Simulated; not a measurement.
Relaxation of CH9BSeSi2 (14 atoms, charge 0, multiplicity 1), to a largest force component of 0.015 eV/Å in at most 40 steps.

These are results of RKS PBE-D4/def2-SVP, not measurements.

```xyz
14
Properties=species:S:1:pos:R:3:forces:R:3
B -1.573 0.751 1.028 -1.66 1.42 -1.13
Si -0.001 0.097 1.815 1.14 0.08 0.99
C 1.255 -0.261 0.493 2.11 0.10 1.41
Se 0.789 -1.763 -0.594 -0.42 -0.87 -1.06
Si 0.056 -0.472 -2.365 0.02 -0.23 1.12
H -2.641 0.229 1.145 -0.49 -0.22 0.01
H -1.558 1.789 0.379 -0.01 -0.10 0.02
H -0.264 -1.116 2.549 0.00 -1.09 0.72
H 0.542 1.119 2.790 0.06 0.08 0.00
H 2.234 -0.539 1.040 -0.94 0.35 -0.74
H 1.463 0.648 -0.079 0.21 0.33 -0.39
H -1.038 0.414 -1.924 -0.49 0.33 0.21
H 1.136 0.388 -2.811 0.81 0.58 -0.35
H -0.414 -1.314 -3.437 -0.34 -0.77 -0.81
```

Problem. Where does it end, and by what steps?

Solution. It did not converge within its limit. After 39 steps the energy has fallen by 1.526 eV; H14 moved furthest, 1.94 Å. Parted: Si5–H12 (1.48 → 2.00 Å). Joined: B1–Si5 (3.96 → 2.07 Å), B1–H12 (3.02 → 1.24 Å).

```
step  energy less start (eV)  largest force component (eV/Å)  accepted
   0                  0.0000                           2.112       yes
   2                 -0.4298                           0.381       yes
   4                 -0.4729                           0.150       yes
   6                 -0.5218                           0.195       yes
   8                 -0.6682                           0.448       yes
  10                 -0.9564                           0.681       yes
  12                 -1.2118                           0.370       yes
  14                 -1.3494                           0.532       yes
  16                 -1.4385                           0.504       yes
  18                 -1.4666                           0.252       yes
  20                 -1.4768                           0.040       yes
  22                 -1.4866                           0.136       yes
  24                 -1.4939                           0.102       yes
  26                 -1.5039                           0.140       yes
  28                 -1.5108                           0.212       yes
  30                 -1.5200                           0.113       yes
  32                 -1.5239                           0.069       yes
  34                 -1.5246                           0.025       yes
  36                 -1.5250                           0.030       yes
  38                 -1.5254                           0.042       yes
  39                 -1.5256                           0.030       yes
```

```xyz
14
Properties=species:S:1:pos:R:3
B -1.125 0.882 -0.220
Si -0.077 -0.166 1.208
C 1.779 -0.190 0.795
Se 1.980 -0.743 -1.093
Si -0.265 -0.405 -1.588
H -1.929 0.618 0.687
H -0.743 2.036 -0.265
H -0.570 -1.583 1.316
H -0.305 0.528 2.527
H 2.293 -0.934 1.441
H 2.260 0.799 0.932
H -1.931 0.590 -1.118
H -0.327 0.226 -2.952
H -1.051 -1.688 -1.642
```

Time of the run: 110 s on 2 threads of AMD EPYC 7R13 Processor (Zen 3), on a shared host, peak memory 0.24 GiB.
